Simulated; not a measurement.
**Nudged elastic band run: C2H10InN**

Input file:

```yaml
crystal:
  periodic: [false, false, false]
  atoms:
    - { symbol: In, position_ang: [0.036621, -0.480189, -0.329882] }
    - { symbol: "N", position_ang: [1.220474, 0.878424, 0.662416] }
    - { symbol: C, position_ang: [-0.61258, -2.174313, 0.883223] }
    - { symbol: C, position_ang: [-0.452226, 0.075053, -2.383228] }
    - { symbol: H, position_ang: [0.206996, 2.851938, 1.98735] }
    - { symbol: H, position_ang: [0.002355, 3.461772, 2.400615] }
    - { symbol: H, position_ang: [1.721297, 1.6242, 0.18547] }
    - { symbol: H, position_ang: [1.680078, 0.667969, 1.544727] }
    - { symbol: H, position_ang: [-0.053419, -2.206288, 1.829837] }
    - { symbol: H, position_ang: [-0.458029, -3.118972, 0.33969] }
    - { symbol: H, position_ang: [-1.686706, -2.078308, 1.107451] }
    - { symbol: H, position_ang: [0.065657, -0.598324, -3.084158] }
    - { symbol: H, position_ang: [-0.135508, 1.108931, -2.584325] }
    - { symbol: H, position_ang: [-1.535111, -0.011993, -2.558986] }
basis:
  gaussian: { orbitals: def2-SVP }
hamiltonian:
  xc: b3lyp
neb:
  order_check: false
  images: 7
  f_tol: 0.05
  max_iterations: 53
  final_atoms:
    - { symbol: In, position_ang: [-0.77924771, 0.25341572, 0.14672761] }
    - { symbol: "N", position_ang: [1.48257059, 1.02128241, 0.76586123] }
    - { symbol: C, position_ang: [-0.64634438, -1.74092872, 1.08045461] }
    - { symbol: C, position_ang: [-0.52662529, 0.4291305, -2.03775312] }
    - { symbol: H, position_ang: [1.43411615, 1.8763163, 1.32262482] }
    - { symbol: H, position_ang: [-1.62022028, 1.53792671, 1.01051752] }
    - { symbol: H, position_ang: [2.05323459, 1.22345288, -0.05710933] }
    - { symbol: H, position_ang: [1.98145018, 0.32284813, 1.32008939] }
    - { symbol: H, position_ang: [-0.35828099, -1.66851543, 2.14254138] }
    - { symbol: H, position_ang: [0.08306716, -2.3822177, 0.55838446] }
    - { symbol: H, position_ang: [-1.62697016, -2.24358489, 1.03656489] }
    - { symbol: H, position_ang: [0.25596066, -0.25346956, -2.40706975] }
    - { symbol: H, position_ang: [-0.26597165, 1.4584168, -2.33263902] }
    - { symbol: H, position_ang: [-1.46683987, 0.16582685, -2.5489947] }
  initial_path:
    images:
      - { positions_ang: [[0.036621, -0.480189, -0.329882], [1.220474, 0.878424, 0.662416], [-0.61258, -2.174313, 0.883223], [-0.452226, 0.075053, -2.383228], [0.206996, 2.851938, 1.98735], [0.002355, 3.461772, 2.400615], [1.721297, 1.6242, 0.18547], [1.680078, 0.667969, 1.544727], [-0.053419, -2.206288, 1.829837], [-0.458029, -3.118972, 0.33969], [-1.686706, -2.078308, 1.107451], [0.065657, -0.598324, -3.084158], [-0.135508, 1.108931, -2.584325], [-1.535111, -0.011993, -2.558986]] }
      - { positions_ang: [[-0.04465742, -0.39264514, -0.27019326], [1.30771087, 0.95948095, 0.71929465], [-0.6483535, -2.1254783, 0.9416344], [-0.46103967, 0.14011133, -2.35931345], [0.2425092, 2.56254045, 1.78365956], [-0.15691494, 3.03253332, 2.09136352], [1.83114246, 1.67166839, 0.22308384], [1.79028887, 0.72871224, 1.58095987], [-0.02181441, -2.20144786, 1.81957315], [-0.56864698, -3.04279817, 0.36332539], [-1.68055029, -2.01197208, 1.25415609], [0.15108762, -0.45259912, -3.01288131], [-0.24901009, 1.18399618, -2.54290444], [-1.49185272, -0.05220217, -2.59155802]] }
      - { positions_ang: [[-0.12593583, -0.30510128, -0.21050451], [1.39494773, 1.04053789, 0.7761733], [-0.68412699, -2.0766436, 1.0000458], [-0.46985335, 0.20516967, -2.3353989], [0.27802241, 2.27314289, 1.57996911], [-0.31618487, 2.60329463, 1.78211204], [1.94098791, 1.71913677, 0.26069769], [1.90049975, 0.78945547, 1.61719275], [0.00979018, -2.19660772, 1.8093093], [-0.67926497, -2.96662433, 0.38696078], [-1.67439459, -1.94563617, 1.40086117], [0.23651825, -0.30687424, -2.94160461], [-0.36251217, 1.25906136, -2.50148389], [-1.44859445, -0.09241134, -2.62413004]] }
      - { positions_ang: [[-0.20721425, -0.21755742, -0.15081577], [1.4821846, 1.12159484, 0.83305195], [-0.71990049, -2.0278089, 1.05845721], [-0.47866702, 0.270228, -2.31148435], [0.31353561, 1.98374534, 1.37627867], [-0.47545481, 2.17405595, 1.47286056], [2.05083337, 1.76660516, 0.29831153], [2.01071062, 0.85019871, 1.65342562], [0.04139477, -2.19176758, 1.79904546], [-0.78988295, -2.8904505, 0.41059616], [-1.66823888, -1.87930025, 1.54756626], [0.32194887, -0.16114936, -2.87032792], [-0.47601426, 1.33412654, -2.46006333], [-1.40533617, -0.13262051, -2.65670206]] }
      - { positions_ang: [[-0.28849267, -0.13001356, -0.09112703], [1.56942146, 1.20265178, 0.8899306], [-0.75567399, -1.9789742, 1.11686861], [-0.4874807, 0.33528633, -2.28756979], [0.34904881, 1.69434778, 1.17258823], [-0.63472474, 1.74481726, 1.16360908], [2.16067882, 1.81407354, 0.33592538], [2.12092149, 0.91094195, 1.6896585], [0.07299936, -2.18692745, 1.78878161], [-0.90050094, -2.81427667, 0.43423155], [-1.66208318, -1.81296433, 1.69427135], [0.40737949, -0.01542449, -2.79905123], [-0.58951634, 1.40919172, -2.41864278], [-1.36207789, -0.17282968, -2.68927407]] }
      - { positions_ang: [[-0.41118143, -0.03415624, -0.03166337], [1.54770874, 1.15730944, 0.85891326], [-0.72834159, -1.91946283, 1.10776511], [-0.49726684, 0.35874738, -2.22511563], [0.62031565, 1.73983991, 1.21009738], [-0.88109863, 1.69309462, 1.12533619], [2.13381776, 1.66641838, 0.2376667], [2.08605367, 0.76391849, 1.59726622], [-0.03482073, -2.05732444, 1.87722155], [-0.65460891, -2.70626193, 0.46526978], [-1.65330492, -1.92061947, 1.52984473], [0.36952479, -0.07493576, -2.70105586], [-0.50863017, 1.42149799, -2.39714184], [-1.38826839, -0.08816554, -2.65420423]] }
      - { positions_ang: [[-0.53387019, 0.06170108, 0.02780029], [1.52599602, 1.1119671, 0.82789592], [-0.70100918, -1.85995146, 1.09866161], [-0.50705299, 0.38220842, -2.16266146], [0.89158248, 1.78533204, 1.24760653], [-1.12747251, 1.64137199, 1.0870633], [2.10695671, 1.51876321, 0.13940803], [2.05118584, 0.61689504, 1.50487394], [-0.14264082, -1.92772144, 1.96566149], [-0.40871689, -2.59824718, 0.496308], [-1.64452667, -2.02827461, 1.36541812], [0.33167008, -0.13444702, -2.60306049], [-0.427744, 1.43380426, -2.3756409], [-1.41445888, -0.00350141, -2.61913439]] }
      - { positions_ang: [[-0.65655895, 0.1575584, 0.08726395], [1.5042833, 1.06662475, 0.79687857], [-0.67367678, -1.80044009, 1.08955811], [-0.51683914, 0.40566946, -2.10020729], [1.16284931, 1.83082417, 1.28511567], [-1.37384639, 1.58964935, 1.04879041], [2.08009565, 1.37110804, 0.04114935], [2.01631801, 0.46987159, 1.41248167], [-0.2504609, -1.79811843, 2.05410144], [-0.16282486, -2.49023244, 0.52734623], [-1.63574842, -2.13592975, 1.20099151], [0.29381537, -0.19395829, -2.50506512], [-0.34685783, 1.44611053, -2.35413996], [-1.44064937, 0.08116272, -2.58406454]] }
      - { positions_ang: [[-0.77924771, 0.25341572, 0.14672761], [1.48257059, 1.02128241, 0.76586123], [-0.64634438, -1.74092872, 1.08045461], [-0.52662529, 0.4291305, -2.03775312], [1.43411615, 1.8763163, 1.32262482], [-1.62022028, 1.53792671, 1.01051752], [2.05323459, 1.22345288, -0.05710933], [1.98145018, 0.32284813, 1.32008939], [-0.35828099, -1.66851543, 2.14254138], [0.08306716, -2.3822177, 0.55838446], [-1.62697016, -2.24358489, 1.03656489], [0.25596066, -0.25346956, -2.40706975], [-0.26597165, 1.4584168, -2.33263902], [-1.46683987, 0.16582685, -2.5489947]] }
```

Launched with:

```bash
$ dft run input.yaml --threads 2 --pin off --max-ram 3072MiB --backend cpu --events-out ev --progress --plain --runs-dir out
```

Output, in part (warnings, iteration lines, the closing report on the highest movable image, with atoms numbered from 0):

```
NEB end point (image 0): max|allowed force component| = 1.409e-2 eV/Å (the criterion of neb.relax_end_points is 1.000e-2)
NEB end point (image 8): max|allowed force component| = 2.399e-2 eV/Å (the criterion of neb.relax_end_points is 1.000e-2)
NEB iter   1: max|band force component| = 4.705e0 eV/Å  barrier→ = 1.3420 eV  barrier← = 2.1250 eV  Δτ_max = 0.2000 Å  (232 SCF iters)
NEB iter   2: max|band force component| = 1.746e0 eV/Å  barrier→ = 0.8961 eV  barrier← = 1.6792 eV  Δτ_max = 0.2000 Å  (193 SCF iters)
NEB iter   3: max|band force component| = 1.630e0 eV/Å  barrier→ = 1.0073 eV  barrier← = 1.7904 eV  Δτ_max = 0.1523 Å  (191 SCF iters)
NEB iter   4: max|band force component| = 9.295e-1 eV/Å  barrier→ = 0.9509 eV  barrier← = 1.7340 eV  Δτ_max = 0.2000 Å  (186 SCF iters)
NEB iter   5: max|band force component| = 1.752e0 eV/Å  barrier→ = 0.7589 eV  barrier← = 1.5420 eV  Δτ_max = 0.1009 Å  (188 SCF iters)
NEB iter   6: max|band force component| = 1.283e0 eV/Å  barrier→ = 0.4866 eV  barrier← = 1.2696 eV  Δτ_max = 0.1012 Å  (185 SCF iters)
NEB iter   7: max|band force component| = 7.948e-1 eV/Å  barrier→ = 0.6728 eV  barrier← = 1.4558 eV  Δτ_max = 0.1021 Å  (181 SCF iters)
NEB iter   8: max|band force component| = 6.058e-1 eV/Å  barrier→ = 0.8594 eV  barrier← = 1.6424 eV  Δτ_max = 0.1002 Å  (177 SCF iters)
NEB iter   9: max|band force component| = 1.964e0 eV/Å  barrier→ = 0.8951 eV  barrier← = 1.6781 eV  Δτ_max = 0.0507 Å  (181 SCF iters)
NEB iter  10: max|band force component| = 6.404e-1 eV/Å  barrier→ = 0.8222 eV  barrier← = 1.6052 eV  Δτ_max = 0.1010 Å  (181 SCF iters)
NEB iter  11: max|band force component| = 1.578e0 eV/Å  barrier→ = 0.8425 eV  barrier← = 1.6256 eV  Δτ_max = 0.0501 Å  (181 SCF iters)
NEB iter  12: max|band force component| = 5.616e-1 eV/Å  barrier→ = 0.7629 eV  barrier← = 1.5459 eV  Δτ_max = 0.0614 Å  (179 SCF iters)
NEB iter  13: max|band force component| = 4.011e-1 eV/Å  barrier→ = 0.7219 eV  barrier← = 1.5049 eV  CI = image 5  Δτ_max = 0.1002 Å  (172 SCF iters)
NEB iter  14: max|band force component| = 3.051e-1 eV/Å  barrier→ = 0.7851 eV  barrier← = 1.5682 eV  CI = image 5  Δτ_max = 0.0334 Å  (176 SCF iters)
NEB iter  15: max|band force component| = 1.972e-1 eV/Å  barrier→ = 0.7759 eV  barrier← = 1.5590 eV  CI = image 5  Δτ_max = 0.0397 Å  (170 SCF iters)
NEB iter  16: max|band force component| = 7.624e-2 eV/Å  barrier→ = 0.7725 eV  barrier← = 1.5555 eV  CI = image 5  Δτ_max = 0.0267 Å  (171 SCF iters)
NEB iter  17: max|band force component| = 5.618e-2 eV/Å  barrier→ = 0.7718 eV  barrier← = 1.5548 eV  CI = image 5  Δτ_max = 0.0191 Å  (170 SCF iters)
NEB iter  18: max|band force component| = 2.428e-2 eV/Å  barrier→ = 0.7716 eV  barrier← = 1.5546 eV  CI = image 5  Δτ_max = 0.0000 Å  (338 SCF iters)
Total energy: -8898.59043216 eV, -327.0171667008 hartree
Atom 0 at    -0.167622    -0.124875    -0.092548 Å, force    -0.010677     0.005080     0.005270 eV/Å
Atom 1 at     1.531803     1.022578     0.774987 Å, force     0.015607     0.005144     0.001028 eV/Å
Atom 2 at    -0.675467    -1.848122     1.139738 Å, force    -0.004385    -0.004841    -0.002960 eV/Å
Atom 3 at    -0.507681     0.431913    -2.171245 Å, force    -0.002105     0.001457    -0.014018 eV/Å
Atom 4 at     0.254692     1.589924     1.120955 Å, force     0.002402    -0.004599    -0.001037 eV/Å
Atom 5 at    -0.719725     1.609440     1.091514 Å, force    -0.006352    -0.001362    -0.000065 eV/Å
Atom 6 at     2.148111     1.563373     0.164829 Å, force     0.000165    -0.000470     0.001007 eV/Å
Atom 7 at     2.104477     0.611885     1.515272 Å, force    -0.002775     0.001978     0.000737 eV/Å
Atom 8 at    -0.296628    -1.703006     2.161598 Å, force     0.002846    -0.000245     0.003595 eV/Å
Atom 9 at    -0.229033    -2.761517     0.717233 Å, force     0.002495    -0.002210     0.002292 eV/Å
Atom 10 at    -1.767001    -1.980238     1.179473 Å, force     0.000100     0.001939    -0.002322 eV/Å
Atom 11 at     0.290164     0.006570    -2.800155 Å, force     0.000027    -0.001875    -0.001468 eV/Å
Atom 12 at    -0.490020     1.526937    -2.270424 Å, force     0.004025     0.001682     0.002925 eV/Å
Atom 13 at    -1.476171     0.055037    -2.531026 Å, force    -0.001371    -0.001676     0.005015 eV/Å
Dipole moment:     0.269213    -0.192430    -0.126025 e Å
```

The run converged. Neighbouring images differ by up to 1.2 eV, so the band resolves the path poorly. A vibrational analysis at the climbing image gives one clearly imaginary mode, 1201i cm⁻¹: a first-order saddle point. The orbitals stay closed-shell, which can raise the energy where a bond breaks towards radicals; this wasn't checked here.

Final band (atoms are numbered from 1 in the order of the input):

| image | path coordinate (Å) | energy (kcal/mol) | H5–H6 (Å) | In1–H6 (Å) | N2–H5 (Å) |
| --- | --- | --- | --- | --- | --- |
| 0 | 0.00 | 0.0 | 0.76 | 4.80 | 2.58 |
| 1 | 0.82 | 0.1 | 0.76 | 4.43 | 2.59 |
| 2 | 1.64 | 0.5 | 0.76 | 4.05 | 2.63 |
| 3 | 2.46 | 1.2 | 0.76 | 3.57 | 2.62 |
| 4 | 3.28 | 4.3 | 0.77 | 2.82 | 2.19 |
| 5 | 4.10 | 17.8 | 0.98 | 2.17 | 1.44 |
| 6 | 4.86 | -10.5 | 1.84 | 1.83 | 1.03 |
| 7 | 5.62 | -17.0 | 2.62 | 1.77 | 1.02 |
| 8 | 6.37 | -18.1 | 3.09 | 1.76 | 1.02 |

The run took 6.8 min on 2 threads of Intel(R) Xeon(R) CPU @ 2.80GHz (Skylake/Cascade Lake), on a shared host, peak memory 0.32 GiB.
